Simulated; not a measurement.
One change: `C=CCCO` becomes `OCC[SiH2]Cl`.

PBE0-D4/def2-TZVP geometries, multiplicity 1. Each molecule was computed in one conformer, which needn't be the lowest.

```csv
property,`C=CCCO`
size of the dipole moment (ωB97M-V/def2-TZVPP) / D,1.76
HOMO energy (PBE0/def2-TZVPP) / eV,-7.66
HOMO–LUMO gap (PBE0/def2-TZVPP) / eV,7.69
LUMO energy (PBE0/def2-TZVPP) / eV,0.02
LUMO energy (ωB97M-V/def2-TZVPP) / eV,2.10
LUMO energy (PBE/def2-TZVPP) / eV,-1.01
```

**Question.** Give the same properties after the change, and the shifts. (Best estimate.)

**Answer.** Computed: 
```tsv
property	`OCC[SiH2]Cl`	shift
size of the dipole moment (ωB97M-V/def2-TZVPP) / D	1.30	-0.46
HOMO energy (PBE0/def2-TZVPP) / eV	-7.98	-0.32
HOMO–LUMO gap (PBE0/def2-TZVPP) / eV	8.26	0.57
LUMO energy (PBE0/def2-TZVPP) / eV	0.28	0.26
LUMO energy (ωB97M-V/def2-TZVPP) / eV	2.02	-0.08
LUMO energy (PBE/def2-TZVPP) / eV	-0.60	0.41
```

With PBE0 the HOMO falls by 0.32 eV and the LUMO rises by 0.26 eV, so the gap widens by about 0.58 eV. PBE moves the HOMO by -0.24 eV and ωB97M-V by -0.38 eV. Dipoles are sizes alone; their direction can turn.

Positive LUMOs are unbound, so they and the gaps depend on the basis.

Wall-clock times of runs on species here (12 to 13 atoms): PBE0-D4/def2-TZVPP single point (2 runs), 2.8 to 3.6 s each; PBE0-D4/def2-TZVP vibrational analysis, 3.6 min. They ran on 4 threads of Arm Neoverse V1 (where recorded). Some hosts were shared, so the times are rough. The program was a development build.
